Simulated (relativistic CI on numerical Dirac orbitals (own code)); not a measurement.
**Sensitivity of the levels of Db LXIX to α and to the nuclear radius**

Computed by Dirac-Coulomb-Breit CI, orbitals from a KLI potential per configuration, derivatives by finite differences, unscaled Slater integrals, QED left out (own radial code, finite nucleus).

CI space (outside the closed core [Ar] 3d10): 4s2 4p6 4d, 4s2 4p6 4f, 4s2 4p5 4d2, 4s2 4p5 4d 4f, 4s 4p6 4d2, 4s 4p6 4d 4f. Double excitations out of closed p, d and f shells are left out; levels of such configurations are missing from the list, as are those of other unlisted configurations, and high levels can miss mixing partners.

With x = (α/α₀)² − 1 an excitation energy changes as ω = ω₀ + qx; K = 2q/ω₀ is the relative enhancement. Terms are leading LS components, so labels can repeat. The field-shift factor is F = δν/δ⟨r²⟩ for the transition from the lowest level.

Lowest level 4s2 4p6 4d 2D_3/2.

| Level | ω₀ (cm⁻¹) | q (cm⁻¹) | K | F (GHz/fm²) |
| --- | --- | --- | --- | --- |
| 4s2 4p6 4d 2D_5/2 | 956246 | 1.002e+06 | 2.1 | 172 |
| 4s2 4p5 4d2 4D°_3/2 | 2199960 | 199500 | 0.181 | 205 |
| 4s2 4p5 4d2 4D°_1/2 | 2231236 | 220900 | 0.198 | 213 |
| 4s2 4p5 4d2 4F°_5/2 | 2251666 | 205100 | 0.182 | 204 |
| 4s2 4p5 4d2 2G°_7/2 | 2262983 | 196700 | 0.174 | 196 |
| 4s2 4p5 4d2 2P°_3/2 | 2385778 | 212700 | 0.178 | 210 |
| 4s2 4p5 4d2 4D°_5/2 | 3114089 | 1.196e+06 | 0.768 | 372 |
| 4s2 4p5 4d2 4G°_9/2 | 3152719 | 1.196e+06 | 0.759 | 361 |
| 4s2 4p5 4d2 4F°_7/2 | 3168098 | 1.202e+06 | 0.759 | 370 |
| 4s2 4p5 4d2 4D°_3/2 | 3197686 | 1.206e+06 | 0.754 | 379 |
| 4s2 4p5 4d2 4P°_5/2 | 3201947 | 1.203e+06 | 0.751 | 375 |
| 4s2 4p5 4d2 2H°_11/2 | 3213680 | 1.195e+06 | 0.744 | 362 |
| 4s2 4p5 4d2 2G°_7/2 | 3222054 | 1.196e+06 | 0.742 | 375 |
| 4s2 4p5 4d2 2S°_1/2 | 3253328 | 1.201e+06 | 0.738 | 379 |
| 4s2 4p5 4d2 2G°_7/2 | 3288105 | 1.201e+06 | 0.731 | 384 |
| 4s2 4p5 4d2 4D°_5/2 | 3291917 | 1.199e+06 | 0.728 | 380 |
| 4s2 4p5 4d2 4S°_3/2 | 3313022 | 1.206e+06 | 0.728 | 385 |
| 4s2 4p5 4d2 2G°_9/2 | 3321273 | 1.198e+06 | 0.722 | 381 |
| 4s2 4p5 4d2 2F°_5/2 | 3362373 | 1.13e+06 | 0.672 | 404 |
| 4s2 4p5 4d2 2D°_3/2 | 3494408 | 1.24e+06 | 0.709 | 335 |
| 4s2 4p5 4d2 2P°_1/2 | 3563325 | 1.21e+06 | 0.679 | 359 |
| 4s2 4p6 4f 2F°_5/2 | 3786842 | 1.117e+06 | 0.59 | 422 |
| 4s2 4p6 4f 2F°_7/2 | 3867199 | 1.42e+06 | 0.734 | 503 |

At this charge energies of transitions that change n are usually good to better than 1 %, and those within a shell (Δn = 0) to a few per cent.
